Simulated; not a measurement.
Values are calculated unless marked as measured or tabulated.
Species: Tb18+. Configuration: [Kr] 4d10 4f1. Level of theory: Dirac Kohn-Sham, PBE, spin-unpolarised, spherical densities, finite nucleus; open shells fill j = l - 1/2 first; Fermi nuclear charge, rms radius 5.06 fm (a radial shooting solver on a logarithmic mesh with Libxc functionals).

Unscreened Slater integrals over Kohn-Sham orbitals (cm^-1). Large and small components are both included. Empty in this configuration: 4f7/2.

integral          value
F0(4f5/2,4f5/2)  338670
F2(4f5/2,4f5/2)  175050
F4(4f5/2,4f5/2)  113150
F0(4f5/2,4d5/2)  338490
F2(4f5/2,4d5/2)  170470
F4(4f5/2,4d5/2)  111150
G1(4f5/2,4d5/2)  191670
G3(4f5/2,4d5/2)  126320
G5(4f5/2,4d5/2)   91098
F0(4f5/2,4d3/2)  340790
F2(4f5/2,4d3/2)  171810
G1(4f5/2,4d3/2)  194780
G3(4f5/2,4d3/2)  128020
F0(4f5/2,4p3/2)  344420
F2(4f5/2,4p3/2)  175890
G2(4f5/2,4p3/2)  150860
G4(4f5/2,4p3/2)  107150
F0(4f5/2,4f7/2)  337760
F2(4f5/2,4f7/2)  174690
F4(4f5/2,4f7/2)  112940
G2(4f5/2,4f7/2)  174130
G4(4f5/2,4f7/2)  112590
G6(4f5/2,4f7/2)   82033
F0(4d5/2,4d5/2)  342220
F2(4d5/2,4d5/2)  175420
F4(4d5/2,4d5/2)  118550
F0(4d5/2,4d3/2)  344500
F2(4d5/2,4d3/2)  176410
G2(4d5/2,4d3/2)  175970
G4(4d5/2,4d3/2)  118930
F0(4d5/2,4p3/2)  347800
F2(4d5/2,4p3/2)  179640
G1(4d5/2,4p3/2)  226330
G3(4d5/2,4p3/2)  143440
F0(4d5/2,4f7/2)  337600
F2(4d5/2,4f7/2)  170280
F4(4d5/2,4f7/2)  111100
G1(4d5/2,4f7/2)  192070
G3(4d5/2,4f7/2)  126550
G5(4d5/2,4f7/2)   91265
F0(4d3/2,4d3/2)  346840
F2(4d3/2,4d3/2)  177500
F0(4d3/2,4p3/2)  350180
F2(4d3/2,4p3/2)  180730
G1(4d3/2,4p3/2)  226740
G3(4d3/2,4p3/2)  143900
F0(4d3/2,4f7/2)  339870
F2(4d3/2,4f7/2)  171590
G3(4d3/2,4f7/2)  127770
G5(4d3/2,4f7/2)   92040
F0(4p3/2,4p3/2)  354240
F2(4p3/2,4p3/2)  185970
F0(4p3/2,4f7/2)  343490
F2(4p3/2,4f7/2)  175650
G2(4p3/2,4f7/2)  151040
G4(4p3/2,4f7/2)  107240
F0(4f7/2,4f7/2)  336850
F2(4f7/2,4f7/2)  174340
F4(4f7/2,4f7/2)  112730
F6(4f7/2,4f7/2)   82143

Run time: the calculation behind this took 0.13 s (wall time) on one thread (processor not recorded).
